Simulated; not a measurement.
Reactions of `NB(O)[TeH]`.

Isolated molecules relaxed with PBE0-D4/def2-TZVP; ΔE leaves out vibrations. CCSD(T)/CBS is the MP2 limit (def2-TZVPP, def2-QZVPP) plus CCSD(T) − MP2 in def2-TZVPP, frozen cores. This one scheme is used for every species, atoms too. DFT in def2-TZVPP. B3LYP here is the variant with VWN-RPA as its local correlation; programs differ in this. No spin–orbit coupling; open shells (•) take unrestricted orbitals. Spin–orbit coupling would lower the free atoms: a little for B, O; strongly for Te. def2 core potentials past Kr. Bonds to Ga, Te are less sure, by a few kJ/mol each and by 10 to 20 or more in all where they break to atoms, as the def2 sets lack core-valence functions. Scalar relativity is left out up to krypton. One conformer a species, not always the lowest.

```
                                                          reaction  B2PLYP (kJ/mol)  ωB97X-V (kJ/mol)  B3LYP-D4 (kJ/mol)  r2SCAN-D4 (kJ/mol)
                               `NB(O)[TeH]` + H₂ → `OB[TeH]` + NH₃               73                77                 78                  79
                           `NB(O)[TeH]` + H₂O → `OB(O)[TeH]` + NH₃              -24               -23                -22                 -27
                           `NB(O)[TeH]` + H–F → `NB(F)[TeH]` + H₂O              -28               -27                -27                 -29
                             `NB(O)[TeH]` + PH₃ → `P[TeH]` + `NBO`               -5                 0                 -6                  -3
                 `NB(O)[TeH]` + `CC(C)N` → `NB(N)O` + `CC(C)[TeH]`              -72               -66                -73                 -70
                          `NB(O)[TeH]` + `C=N` → `C=NB(N)O` + H₂Te              -18               -16                -19                 -16
             `NB(O)[TeH]` + `F[SiH2]P` → `P[TeH]` + `NB(O)[SiH2]F`               38                39                 33                  39
                          `NB(O)[TeH]` → B• + 4 H• + N• + O• + Te•             2835              2869               2872                2865
                     `NB(O)[TeH]` + `OC=S` → `OC(=S)[TeH]` + `NBO`               55                62                 52                  52
`NB(O)[TeH]` + `[CH3][GaH][CH3]` → `[CH3][Ga]([CH3])[TeH]` + `NBO`             -105               -98               -104                -102
```

(1) Give the CCSD(T)/CBS values in the same order. (Estimate.)

Largest T1 diagnostic: 0.018, for `OC=S`.

Answers

(1) Computed: 76, -19, -23, -1, -74, -9, 42, 2872, 58, -103 kJ/mol.

Wall-clock times of runs on species here (2 to 13 atoms): PBE0-D4/def2-TZVPP single point (23 runs), 0.05 to 6.5 s each; r2SCAN-D4/def2-TZVPP single point (23 runs), 0.2 to 12 s each; wB97X-V/def2-TZVPP single point (23 runs), 0.15 to 17 s each; PBE0-D4/def2-TZVP relaxation (23 runs), 0.15 to 81 s each; MP2/def2-QZVPP single point (14 runs), 5.5 to 42 s each; PBE0-D4/def2-TZVP vibrational analysis (22 runs), 0.15 s to 3 min each. They ran on 2 to 4 threads of various AMD EPYC, Arm Neoverse and Intel Xeon processors (where recorded). Some hosts were shared with other jobs. The program was a development build.
